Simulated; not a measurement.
CH5FOSeSi can be A, `OC(F)([SiH3])[SeH]`, or B, `FCO[SiH2][SeH]`.

Program: an electronic-structure code. Geometries: PBE0-D4/def2-TZVP. ΔE: electronic, gas phase. CCSD(T)/CBS is the MP2 limit (def2-TZVPP, def2-QZVPP) plus CCSD(T) − MP2 in def2-TZVPP, frozen cores. Functionals use def2-TZVPP. B3LYP here is the variant with VWN-RPA as its local correlation; programs differ in this. For Se outer-core shells are correlated without core-valence functions, which leaves a few kJ/mol of doubt a bond. Scalar relativity is left out up to krypton. One conformer a species, not always the lowest.

A:

Z-matrix (Å, degrees):
```
C
F 1 1.386
Si 1 1.913 2 108.5
O 1 1.376 2 109.5 3 126.2
Se 1 1.971 2 109.3 3 -120.7
H 3 1.481 1 108.7 2 -179.5
H 3 1.491 1 107.5 2 61.9
H 3 1.482 1 109.2 2 -57.7
H 4 0.964 1 109.1 2 -71.6
H 5 1.468 1 92.8 2 56.8
```

B:

Z-matrix (Å, degrees):
```
C
O 1 1.374
F 1 1.376 2 110.4
H 1 1.096 2 111.5 3 -118.7
H 1 1.092 2 108.4 3 117.8
Si 2 1.654 1 125.6 3 61.8
Se 6 2.273 2 112.6 1 48.6
H 6 1.477 2 104.0 1 169.4
H 6 1.480 2 112.0 1 -68.9
H 7 1.469 6 92.8 2 71.0
```

Which isomer does CCSD(T)/CBS put lower? Give the gap. (An estimate is asked.)

Computed: B, by 229.7 kJ/mol.

Give E(B) − E(A) in kJ/mol with r2SCAN-D4, B3LYP, CCSD/def2-TZVPP, ωB97M-V, PBE-D4, B2PLYP, B3LYP-D4. (An estimate is asked.)

The program gave: r2SCAN-D4 -224.2, B3LYP -229.2, CCSD/def2-TZVPP -233.9, ωB97M-V -225.7, PBE-D4 -208.2, B2PLYP -232.1, B3LYP-D4 -225.9. None reverses the order clearly.

Largest T1 diagnostic: 0.012.

From PBE to PBE0 (25 % exact exchange), in def2-TZVPP and without D4, E(B) − E(A) moves by −14.8 kJ/mol. The D4 term adds +3.3 kJ/mol with B3LYP and +1.5 kJ/mol with PBE0; it sums over pairs of atoms, weighted by their polarisabilities, and B3LYP, whose exchange is more repulsive, gets the larger term.

Wall times of runs on species here (10 atoms): PBE-D4/def2-TZVPP single point (2 runs), 2.2 to 3.2 s each; r2SCAN-D4/def2-TZVPP single point (2 runs), 3.9 to 4.3 s each; B97M-V/def2-TZVPP single point, 7.5 s; wB97M-V/def2-TZVPP single point (2 runs), 9.5 to 10 s each; PBE0-D4/def2-TZVP relaxation (2 runs), 40 to 42 s each; CCSD(T)/def2-TZVPP single point (2 runs), 2.4 to 3.1 min each. They ran on 4 threads of Intel Xeon at 2.6 GHz or virtual AMD Turin. The hosts were shared, and the program was a development build.
